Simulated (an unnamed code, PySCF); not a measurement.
Isomers of CH7GeN: 1 is [CH3][GeH2][NH2], 2 is [NH](C)[GeH3]; one conformer of each (the lowest of an xTB search), B3LYP-D3(BJ)/def2-TZVP minima.
Isomer 1 (charge 0, multiplicity 1):
```xyz
10

C     -1.457     0.200     0.194
Ge     0.259    -0.429    -0.508
N      1.579     0.185     0.647
H     -2.279    -0.161    -0.423
H     -1.482     1.290     0.200
H     -1.591    -0.159     1.213
H      0.368    -1.966    -0.487
H      0.436     0.059    -1.971
H      1.673     1.193     0.663
H      2.494    -0.211     0.472
```
Isomer 2 (charge 0, multiplicity 1):
```xyz
10

C     -1.40930     0.09047     0.00307
N     -0.20680    -0.73202    -0.07826
Ge     1.43754     0.10939     0.02055
H     -1.55398     0.77364    -0.84583
H     -1.37297     0.69741     0.91059
H     -2.29451    -0.54574     0.07696
H     -0.25959    -1.39344    -0.84125
H      1.52648     0.75620     1.41353
H      1.62256     1.21865    -1.04745
H      2.51058    -0.97455    -0.16767
```

No zero-point or thermal terms.

Cores are frozen in the correlated methods. Filled d and f shells under p-block atoms count as core. CBS: X⁻³ extrapolation of the correlation energy, Hartree–Fock from the larger set.

Programs: unnamed code; PySCF for the dispersion terms.

PBE/def2-TZVPP gives 17.17 kcal/mol for the electronic energy of isomer 2 less that of isomer 1.

Problem. Where do these levels fall relative to PBE: PBE-D3(BJ)/def2-TZVPP, r2SCAN/def2-TZVPP, B3LYP/def2-TZVPP, wB97M-V/def2-TZVPP, B2PLYP/def2-TZVPP, MP2/CBS(cc-pVTZ, cc-pVQZ), MP2/CBS(cc-pVTZ, cc-pVQZ) + ΔCCSD(T)/cc-pVTZ.

Solution. PBE-D3(BJ)/def2-TZVPP -0.06; r2SCAN/def2-TZVPP 0.89; B3LYP/def2-TZVPP -0.15; wB97M-V/def2-TZVPP 0.66; B2PLYP/def2-TZVPP 0.52; MP2/CBS(cc-pVTZ, cc-pVQZ) 2.06; MP2/CBS(cc-pVTZ, cc-pVQZ) + ΔCCSD(T)/cc-pVTZ 1.16 kcal/mol. 5 of 7 lie above PBE; the widest gap is to MP2/CBS(cc-pVTZ, cc-pVQZ).
